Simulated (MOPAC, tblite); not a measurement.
Approach curve of the dimer C6F6 ··· F- (SMILES Fc1c(F)c(F)c(F)c(F)c1F and [F-]) (charge -1). Monomers: optimised at B3LYP-D3(BJ) (def2-TZVP), held rigid. Orientation: lowest of the rigid-body minima from ten starts at GFN2-xTB (searched outside a hard wall at short contacts). The monomers approach along the line of their centres of mass (distance R); nothing else relaxes. The shortest distances reach bonding range, where SAPT0 and rigid monomers are unreliable.

Geometry at R = 2.56 Å (first 12 atoms: monomer A):
```
13

F      2.3644    -1.3440    -0.0204
C      1.2073    -0.6856    -0.0104
C      0.0099    -1.3880    -0.0076
F      0.0196    -2.7192    -0.0149
C     -1.1973    -0.7027     0.0028
F     -2.3446    -1.3779     0.0055
C     -1.2074     0.6855     0.0104
F     -2.3643     1.3443     0.0204
C     -0.0100     1.3879     0.0076
F     -0.0195     2.7192     0.0149
C      1.1972     0.7027    -0.0028
F      2.3447     1.3778    -0.0055
F     -1.2866    -0.7341    -2.0852
```

- PM6, restricted, heats of formation (MOPAC)
- GFN2-xTB (tblite)
- PM3, restricted, heats of formation (MOPAC)

Interaction energies in kcal/mol (negative: bound); R is the distance of the centres of mass, d the C5···F13 distance.

| R / Å | d / Å | PM6 | GFN2-xTB | PM3 |
|---|---|---|---|---|
| 1.98 | 1.63 | -9.16 | -8.16 | -5.38 |
| 2.17 | 1.78 | -14.28 | -28.73 | -15.70 |
| 2.38 | 1.94 | -15.28 | -39.03 | -20.94 |
| 2.56 | 2.09 | -14.46 | -41.11 | -22.22 |
| 2.75 | 2.25 | -13.05 | -39.77 | -21.27 |
| 2.95 | 2.43 | -11.60 | -36.82 | -19.05 |
| 3.29 | 2.73 | -9.45 | -31.77 | -14.89 |
| 3.52 | 2.94 | -8.08 | — | -12.20 |
| 4.10 | 3.49 | -5.21 | -26.78 | -7.59 |
| 4.77 | 4.12 | -3.17 | — | -4.92 |
| 5.78 | 5.10 | -1.66 | — | -2.71 |
| 7.03 | 6.33 | -0.85 | -27.64 | -1.45 |

Lowest grid point: PM6 -15.28 kcal/mol at R = 2.38 Å; GFN2-xTB -41.11 kcal/mol at R = 2.56 Å; PM3 -22.22 kcal/mol at R = 2.56 Å.

A dash means that the run gave no value there, or that the column was ended at a point which the program doubted or which failed a test of continuity chosen for this set; such a test can also cut sound points.
